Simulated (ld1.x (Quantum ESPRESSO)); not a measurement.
## Logarithmic derivatives: mendelevium (Md), PAW

mendelevium (Md), PAW, made with ld1.x (Quantum ESPRESSO) 7.5 (PW91, scalar-relativistic). Core [Xe] 4f14 5d10 5f12, reference 6s2 6p6 6d1.5 7s1.5 7p0. Waves: 6s (bound): rcut 1.60, rcutus 2.20 bohr; 7s (bound): rcut 1.60, rcutus 2.20 bohr; 6p (bound): rcut 2.35, rcutus 2.90 bohr; 7p (bound, empty): rcut 2.35, rcutus 2.90 bohr; 6d (bound): rcut 1.80, rcutus 2.45 bohr; 6d channel at 0.25 Ry: rcut 1.80, rcutus 2.45 bohr. Local part: all-electron potential smoothed inside 2.10 bohr (lloc = -1). Core correction: Bessel-smoothed model core inside 2.10 bohr. Augmentation charge: GAUSS, radius 1.70 bohr.

The phase is arctan(r·u′/u) with u = r·R(r), unwrapped; energies in Ry, scanned from -7 to 5 Ry. A pole is an energy at which the radial function vanishes at the test radius. The pseudo phase is shifted by a multiple of π to meet the all-electron one at the reference energy, and phase errors are pseudo minus all-electron; the curves can meet again beyond the range given. Levels narrower than the energy grid can be missing from the lists of poles. n/a: not evaluated, since a narrow level or a reset projector energy made the automatic matching unsafe.

| channel | radius (bohr) | reference energy (Ry) | poles, all-electron | poles, pseudo | unbroken range about the reference energy with phases within 0.05 rad | phase error 1 Ry above the reference energy (rad) |
| --- | --- | --- | --- | --- | --- | --- |
| s | 3.17 | -0.37 | 1.24 | 1.24 | n/a | n/a |
| p | 3.17 | -0.09 | -2.02, 2.93 | -2.04, 2.30 | -1.9 to 0.4 | -0.134 |
| d | 3.17 | -0.11 | 0.56 | 0.56 | below 2.5 | -0.000 |

The ghost test of this file was not conclusive. Its overlap operator is not positive definite in a basis up to 400 Ry (lowest eigenvalue p -0.39), so the file is unfit for use: the generalised eigenproblem breaks down once the basis is large enough, and its test numbers describe a broken file.

Phases in the p channel:

```csv
E (Ry),all-electron,pseudo
-7.00,1.446,1.448
-6.74,1.443,1.445
-6.48,1.441,1.443
-6.22,1.438,1.440
-5.96,1.434,1.437
-5.70,1.431,1.434
-5.44,1.427,1.430
-5.18,1.423,1.426
-4.92,1.418,1.422
-4.66,1.413,1.418
-4.40,1.407,1.413
-4.14,1.401,1.407
-3.88,1.393,1.401
-3.62,1.384,1.394
-3.36,1.373,1.386
-3.10,1.359,1.376
-2.84,1.338,1.364
-2.58,1.301,1.346
-2.32,1.174,1.312
-2.06,-1.491,-1.524
-1.80,-1.721,-1.757
-1.54,-1.775,-1.798
-1.28,-1.812,-1.829
-1.02,-1.850,-1.861
-0.76,-1.895,-1.902
-0.50,-1.954,-1.958
-0.24,-2.042,-2.043
0.02,-2.188,-2.189
0.28,-2.467,-2.484
0.54,-3.028,-3.123
0.80,-3.739,-3.885
1.06,-4.162,-4.277
1.32,-4.371,-4.462
1.58,-4.487,-4.566
1.84,-4.560,-4.633
2.10,-4.612,-4.682
2.36,-4.650,-4.720
2.62,-4.681,-4.753
2.88,-4.708,-4.783
3.14,-4.731,-4.813
3.40,-4.753,-4.844
3.66,-4.774,-4.878
3.92,-4.796,-4.917
4.18,-4.820,-4.967
4.44,-4.848,-5.033
4.70,-4.881,-5.130
4.96,-4.924,-5.284
```

Time and hardware: the calculation behind this took 6.1 s on one thread (processor not recorded).
